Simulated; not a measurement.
A nudged elastic band was laid between two geometries of CH$_{5}$F$_{2}$NOSi (11 atoms, charge 0, multiplicity 1).

All numbers below come from RKS r2SCAN-D4/def2-SVP.

```json
{"movable images": "7", "climbing image": "yes", "spring": "5.0 eV/Å²", "optimiser": "quadratic models (default)", "start path": "through a guess of the saddle point", "force threshold": "0.05 eV/Å", "iteration limit": "60", "end points": "relaxed"}
```

Initial state:

```xyz
11
Properties=species:S:1:pos:R:3
N 0.063 -1.921 0.720
C -0.333 -0.587 0.596
F 0.442 0.299 1.397
O -0.173 -0.174 -0.710
Si 0.107 1.408 -1.160
F -1.048 2.347 -0.518
H 1.023 -2.050 0.402
H -0.035 -2.254 1.676
H -1.369 -0.445 0.952
H 1.420 1.918 -0.703
H -0.032 1.402 -2.633
```

Final state:

```xyz
11
Properties=species:S:1:pos:R:3
N 0.192 -1.818 1.075
C -0.198 -0.501 0.780
F 0.612 0.378 1.475
O -0.065 -0.179 -0.582
Si 0.075 1.370 -1.178
F -1.143 2.265 -0.587
H 1.077 -2.031 0.614
H -0.508 -2.483 0.752
H -1.239 -0.324 1.105
H 1.345 2.028 -0.790
H -0.082 1.238 -2.644
```

What changes between the two ends?

No bond is made or broken. The height of N1 over the plane of its neighbours goes from 0.35 to -0.37 Å.

What energy profile does the band end with?

The forces met the threshold. The highest image is number 4 of 0 to 8, 0.129 eV above the first end and 0.060 eV above the last; the last end lies 0.068 eV above the first. A vibrational analysis at the climbing image gives one clearly imaginary mode, 435i cm⁻¹: a first-order saddle point.

```json
{"image": "0", "path coordinate (Å)": "0.00", "energy (eV)": "0.000", "height of N1 over the plane of its neighbours (Å)": "0.35"}
{"image": "1", "path coordinate (Å)": "0.16", "energy (eV)": "0.008", "height of N1 over the plane of its neighbours (Å)": "0.31"}
{"image": "2", "path coordinate (Å)": "0.31", "energy (eV)": "0.050", "height of N1 over the plane of its neighbours (Å)": "0.20"}
{"image": "3", "path coordinate (Å)": "0.47", "energy (eV)": "0.105", "height of N1 over the plane of its neighbours (Å)": "0.06"}
{"image": "4", "path coordinate (Å)": "0.62", "energy (eV)": "0.129", "height of N1 over the plane of its neighbours (Å)": "-0.08"}
{"image": "5", "path coordinate (Å)": "0.88", "energy (eV)": "0.103", "height of N1 over the plane of its neighbours (Å)": "-0.27"}
{"image": "6", "path coordinate (Å)": "1.14", "energy (eV)": "0.084", "height of N1 over the plane of its neighbours (Å)": "-0.32"}
{"image": "7", "path coordinate (Å)": "1.40", "energy (eV)": "0.071", "height of N1 over the plane of its neighbours (Å)": "-0.35"}
{"image": "8", "path coordinate (Å)": "1.65", "energy (eV)": "0.068", "height of N1 over the plane of its neighbours (Å)": "-0.37"}
```

What is the geometry of the highest image?


```xyz
11
Properties=species:S:1:pos:R:3
N 0.229 -1.808 0.883
C -0.262 -0.537 0.678
F 0.475 0.455 1.386
O -0.172 -0.169 -0.660
Si 0.097 1.402 -1.153
F -1.039 2.365 -0.511
H 0.971 -2.146 0.286
H -0.280 -2.470 1.446
H -1.293 -0.438 1.063
H 1.427 1.930 -0.775
H -0.088 1.358 -2.622
```

What are the harmonic wavenumbers there?

435i, 47, 84, 164, 240, 318, 466, 527, 607, 707, 735, 772, 871, 907, 976, 993, 1052, 1204, 1274, 1340, 1446, 1593, 2290, 2296, 3059, 3634, 3777 cm⁻¹.

Time of the run: 3.9 min on 2 threads of Intel(R) Xeon(R) Platinum 8488C (Sapphire Rapids) (shared host), peak memory 0.2 GiB.
